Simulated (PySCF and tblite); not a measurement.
Computed ¹H and ¹³C shifts (ppm) of 4 molecules with 14 carbons each, averaged over conformers at 298.15 K: GIAO PBE0/6-31G* on GFN2-xTB geometries, unscaled, against TMS (¹H), TMS (¹³C) at the same level; H on other atoms than carbon is left out (PySCF, tblite).

P. ¹H: 7.53 (4H), 7.43 (4H), 7.36 (2H), 1.98 (3H) ¹³C: 140.0 (2C), 122.2 (4C), 121.0 (2C), 120.3 (4C), 95.4 (1C), 30.1 (1C)
Q. ¹H: 7.71 (4H), 7.49 (2H), 7.46 (4H), 0.44 (6H) ¹³C: 131.1 (2C), 129.1 (4C), 123.3 (2C), 121.1 (4C), 0.1 (2C)
R. ¹H: 6.93 (1H), 6.63 (1H), 6.56 (1H), 6.51 (1H), 6.48 (1H), 2.50 (3H), 2.34 (3H) ¹³C: 148.9 (1C), 143.0 (1C), 141.7 (1C), 138.4 (1C), 132.0 (1C), 128.1 (1C), 120.0 (1C), 117.7 (1C), 114.9 (1C), 105.7 (1C), 105.3 (1C), 105.0 (1C), 17.9 (1C), 12.7 (1C)
S. ¹H: 8.13 (1H), 7.86 (1H), 7.76 (1H), 7.66 (1H), 7.63 (1H), 7.61 (1H), 7.53 (1H), 5.42 (1H), 5.41 (1H), 2.21 (3H) ¹³C: 159.3 (1C), 142.5 (1C), 138.0 (1C), 132.0 (1C), 127.6 (1C), 123.4 (1C), 122.3 (1C), 121.2 (1C), 121.0 (1C), 120.3 (1C), 118.5 (1C), 117.6 (1C), 109.1 (1C), 22.3 (1C)

The molecules:
1. C₁₄H₁₁FOS₂, SMILES Cc1ccc(-c2ccc(-c3cc(F)c(C)s3)o2)s1
2. C₁₄H₁₂O₂, SMILES C=Cc1cccc2cccc(OC(C)=O)c12
3. Ph2CFCH3, C₁₄H₁₃F, SMILES CC(F)(c1ccccc1)c1ccccc1
4. C14H16Si, SMILES C[Si](C)(c1ccccc1)c1ccccc1

(1) Which spectrum belongs to which molecule?

Unscaled shifts at such levels can be off by 15 ppm or more for ¹³C and 0.8 ppm for ¹H.

For scale, the study of Cc1ccc(-c2ccc(-c3cc(F)c(C)s3)o2)s1 took 14 min on 1 thread of Arm Neoverse N1, shared host (rough), launched as `OMP_NUM_THREADS=1 python ens_run.py task.json out`.

## Answers

(1) P is 3; Q is 4; R is 1; S is 2.

Assigned:
1. [CH3:1][c:2]1[cH:3][cH:4][c:5](-[c:6]2[cH:7][cH:8][c:9](-[c:10]3[cH:11][c:12]([F:13])[c:14]([CH3:15])[s:16]3)[o:17]2)[s:18]1: ¹³C: 148.9 (C12), 143.0 (C6), 141.7 (C9), 138.4 (C2), 132.0 (C5), 128.1 (C10), 120.0 (C3), 117.7 (C14), 114.9 (C4), 105.7 (C8), 105.3 (C11), 105.0 (C7), 17.9 (C1), 12.7 (C15) ppm.
2. [CH2:1]=[CH:2][c:3]1[cH:4][cH:5][cH:6][c:7]2[cH:8][cH:9][cH:10][c:11]([O:12][C:13]([CH3:14])=[O:15])[c:16]12: ¹³C: 159.3 (C13), 142.5 (C11), 138.0 (C2), 132.0 (C3), 127.6 (C7), 123.4 (C6), 122.3 (C4), 121.2 (C8), 121.0 (C5), 120.3 (C9), 118.5 (C16), 117.6 (C10), 109.1 (C1), 22.3 (C14) ppm.
3. [CH3:1][C:2]([F:3])([c:4]1[cH:5][cH:6][cH:7][cH:8][cH:9]1)[c:10]1[cH:11][cH:12][cH:13][cH:14][cH:15]1: ¹³C: 140.0 (C4/C10), 122.2 (C6/C8/C12/C14), 121.0 (C7/C13), 120.3 (C5/C9/C11/C15), 95.4 (C2), 30.1 (C1) ppm.
4. [CH3:1][Si:2]([CH3:3])([c:4]1[cH:5][cH:6][cH:7][cH:8][cH:9]1)[c:10]1[cH:11][cH:12][cH:13][cH:14][cH:15]1: ¹³C: 131.1 (C4/C10), 129.1 (C5/C9/C11/C15), 123.3 (C7/C13), 121.1 (C6/C8/C12/C14), 0.1 (C1/C3) ppm.
